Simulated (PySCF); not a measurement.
**Why did this PySCF run fail?**

```python
from pyscf import gto, scf, mp

mol = gto.M(
    atom='Fr 0 0 0; Se 0 0 3.088',
    basis='cc-pvtz-f13',
    charge=0,
    spin=1,
    symmetry=True,
    verbose=4,
)
mf = scf.UHF(mol)
mf.kernel()
mp.MP2(mf).kernel()
mf.dip_moment()
print('orbital energies (hartree):', [e[max(0, n-3):n+3].round(4) for e, n in zip(mf.mo_energy, mol.nelec)])
```

```bash
$ python input.py
```

The log, shortened:

```
Traceback (most recent call last):
  File "pyscf/gto/basis/__init__.py", line 695, in load
    bse_obj = bse.basis_set_exchange.api.get_basis(
              ^^^^^^^^^^^^^^^^^^^^^^^^^^^^^^^^^^^^^
  File "basis_set_exchange/api.py", line 213, in get_basis
    bs_data = _get_basis_metadata(name, data_dir)
              ^^^^^^^^^^^^^^^^^^^^^^^^^^^^^^^^^^^
  File "basis_set_exchange/api.py", line 84, in _get_basis_metadata
    raise KeyError("Basis set {} does not exist".format(name))
KeyError: 'Basis set cc-pvtz-f13 does not exist'

During handling of the above exception, another exception occurred:

Traceback (most recent call last):
  File "input.py", line 3, in <module>
    mol = gto.M(
          ^^^^^^
  File "pyscf/gto/mole.py", line 119, in M
    mol.build(*args, **kwargs)
  File "pyscf/gto/mole.py", line 2563, in build
    self._basis = self.format_basis(_basis)
                  ^^^^^^^^^^^^^^^^^^^^^^^^^
  File "pyscf/gto/mole.py", line 458, in format_basis
    _basis = basis_converter(symb, atom_basis)
             ^^^^^^^^^^^^^^^^^^^^^^^^^^^^^^^^^
  File "pyscf/gto/mole.py", line 493, in converter
    _basis = load(raw_basis, _std_symbol_without_ghost(symb))
             ^^^^^^^^^^^^^^^^^^^^^^^^^^^^^^^^^^^^^^^^^^^^^^^^
  File "pyscf/gto/mole.py", line 486, in load
    _basis = basis.load(basis_name, symb)
             ^^^^^^^^^^^^^^^^^^^^^^^^^^^^
  File "pyscf/gto/basis/__init__.py", line 698, in load
    raise BasisNotFoundError(filename_or_basisname)
pyscf.lib.exceptions.BasisNotFoundError: cc-pvtz-f13
```

**Question.** Which setting is at fault, why, and what does a mended input give?

**Answer.** The basis set (cc-pvtz-f13): PySCF finds no basis of that name for these elements; a set that covers every element, with its core potential where it needs one, cures it. With this edit
```diff
-     basis='cc-pvtz-f13',
+     basis='crenbl',
+     ecp={'Fr': 'crenbl', 'Se': 'crenbl'},
```
the run finishes: E(SCF) = -150.371420 Eh, 11 cycles, E(MP2) − E(SCF) = -0.41049 Eh, ⟨S²⟩ = 0.755, μz(SCF) = -11.28 D.

The bond length is a typed value, not an optimised one. No search for the lowest solution was made.
